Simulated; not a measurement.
Results of a calculation; reference values are marked as such.
Ra XXXVII, 52 electrons, occupied as [Kr] 4d10 4f6.

Level of theory: scalar-relativistic Kohn-Sham, BLYP, spin-polarised, spherical densities, finite nucleus; open shells are filled with parallel spins first (spin-orbit coupling, left out, can overturn this in heavy ions); Fermi nuclear charge, rms radius 5.7211 fm (a radial shooting solver on a logarithmic mesh with Libxc functionals).

Energy parts (hartree):
part                       energy
total                 -24255.2680
kinetic                28113.5161
electron-nucleus      -58380.5684
Hartree                 6395.6278
exchange-correlation    -383.8435

Orbitals (lengths in bohr, moments of r in powers of bohr):
orbital,occ.,eigenvalue (hartree),<r^2>
1s down,1,-3876.275,0.0002963
1s up,1,-3876.274,0.0002963
2s up,1,-752.7671,0.004452
2s down,1,-752.7551,0.004452
2p up,3,-642.4134,0.003895
2p down,3,-642.4031,0.003894
3s up,1,-223.4207,0.02836
3s down,1,-223.1034,0.02831
3p up,3,-192.3443,0.02986
3p down,3,-192.0140,0.02980
3d up,5,-163.6024,0.02474
3d down,5,-163.3482,0.02466
4s up,1,-88.16440,0.1235
4s down,1,-87.70931,0.1238
4p up,3,-77.43603,0.1386
4p down,3,-77.01082,0.1390
4d up,5,-66.29747,0.1441
4d down,5,-65.87470,0.1448
4f up,6,-54.94746,0.1289
4f down,0,-54.45732,0.1299

The highest occupied level is 4f up at -1495.2 eV. The spin density at the nucleus is -82.6 e/bohr^3 (1s 0.2, 2s -18.7, 3s -172.9, 4s 108.7). The density falls to 0.001 e/bohr^3 at r = 1.05 bohr. For comparison, the ionisation energy in NIST's Atomic Spectra Database is 1530 eV (theoretical). In exact Kohn-Sham theory the highest level is minus the ionisation energy, but local and semilocal functionals leave it too shallow, through self-interaction and a potential that decays too fast; potentials with the right tail come closer. Spin moment in Bohr magnetons: 6. The electron density at the nucleus is 4.844e+06 e/bohr^3 (large components only).

Run time: the run behind this took 0.2 s of wall time on one thread of Arm Neoverse V2. The host was shared with other jobs, which can slow a run.
